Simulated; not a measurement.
Someone proposes this structure and relaxes it. [digermane]+ (intended: bonds 1 Ge–Ge, 6 Ge–H), flat 2D drawing taken as the geometry.

```xyz
8

Ge    -1.1801     0.0001     0.0000
Ge     1.1801     0.0001     0.0000
H     -2.6791     0.0001     0.0000
H     -1.1801     1.4972     0.0000
H     -1.1801    -1.4983     0.0000
H      2.6792     0.0001     0.0000
H      1.1801    -1.4978     0.0000
H      1.1801     1.4985     0.0000
```
Charge +1, spin multiplicity 2.

Problem. Describe the outcome of relaxing it with B3LYP (VWN5)/def2-TZVP, unrestricted as run.

Solution. After 36 energy evaluations the energy has fallen by 96.5 kcal/mol and it ends as separated GeH3 + GeH3 (closest contact H4···H8 13.3 Å, total charge +1). Against the intended bonding: No longer counted as bonds: Ge1–Ge2 (2.36 → 14.95 Å). The end point (C2v): not tested (no Hessian).

Final geometry:
```xyz
8

Ge    -7.4752     0.0009     0.0000
Ge     7.4752    -0.0009     0.0000
H     -8.9936     0.0526     0.0000
H     -6.6687     1.2893     0.0000
H     -6.7579    -1.3392     0.0000
H      8.9933     0.0613     0.0000
H      6.7672    -1.3459     0.0000
H      6.6598     1.2819     0.0000
```

Another start of this set ends 17.3 kcal/mol lower at this level (the intended structure, bonds 1 Ge–Ge, 6 Ge–H; D3d). At the end point <S²> = 0.75. The two pieces are alike and the dipole moment is near zero, so each carries half the charge. This is B3LYP's delocalisation (self-interaction) error: the real fragments would be GeH3+ and a neutral GeH3 radical. The error puts the separated pair too low in energy, so the 17.3 kcal/mol is not a dissociation energy. The two half charges repel and push the pieces apart. The energy was still falling at the last step, so the final distance and the energy drop only mark where the relaxation stopped. Bonds are judged by distance (1.2 times the sum of covalent radii, 1.32 for bridging hydrogen, 1.5 where pieces are held stiffly; atoms across a flat four-ring of two O, N, S or halogen bridges, and doubly bridged s-block atoms, are not joined).
